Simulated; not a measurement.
The numbers below are computed, except where a source is named.
Ionisation ladder of europium, from Eu XXXI to Eu XL. Each ion is in the ground configuration listed by NIST, and IE = E(next ion) - E(this ion). Code: a radial shooting solver on a logarithmic mesh with Libxc functionals. Model: scalar-relativistic Kohn-Sham, r2SCAN, spin-polarised, spherical densities, finite nucleus; open shells are filled with parallel spins first (spin-orbit coupling, left out, can overturn this in heavy ions); meta-GGA in the generalised Kohn-Sham scheme; Fermi nuclear charge, rms radius 5.1115 fm.

| species | configuration | E (hartree) | IE, Delta-SCF (eV) | IE, NIST (eV) | kind | error (eV) |
|---|---|---|---|---|---|---|
| Eu XXXI | [Ar] 3d10 4s2 4p3 | -10374.8788 | 1187.5 | 1167 | theory | +20.5 |
| Eu XXXII | [Ar] 3d10 4s2 4p2 | -10331.2395 | 1229.1 | 1249 | theory | -19.9 |
| Eu XXXIII | [Ar] 3d10 4s2 4p1 | -10286.0716 | 1269.6 | 1296 | theory | -26.4 |
| Eu XXXIV | [Ar] 3d10 4s2 | -10239.4150 | 1410.1 | 1406 | theory | +4.1 |
| Eu XXXV | [Ar] 3d10 4s1 | -10187.5950 | 1458.3 | 1456.1 | semi-emp. | +2.3 |
| Eu XXXVI | [Ar] 3d10 | -10134.0025 | 2511.0 | 2495 | theory | +16.0 |
| Eu XXXVII | [Ar] 3d9 | -10041.7263 | 2610.2 | 2591 | theory | +19.2 |
| Eu XXXVIII | [Ar] 3d8 | -9945.8032 | 2710.4 | 2697 | theory | +13.4 |
| Eu XXXIX | [Ar] 3d7 | -9846.1996 | 2811.3 | 2807 | theory | +4.3 |
| Eu XL | [Ar] 3d6 | -9742.8869 | 2912.8 | 2914 | theory | -1.2 |

Reference values: NIST Atomic Spectra Database (exp. = measured, semi-emp. = semi-empirical, theory = theoretical value adopted there). The ionisation energy per charge of the ion left behind rises most, in proportion, at Eu XXXVI ([Ar] 3d10), from 41.666 to 69.749 eV. Open shells are spherical and high-spin; term and fine-structure splittings are not resolved. Spin-orbit splitting is averaged out at the scalar-relativistic level.

Timing: 11 timed runs behind this took 0.08 to 2.3 s of wall time each (median 0.09 s), on one thread (processor not recorded).
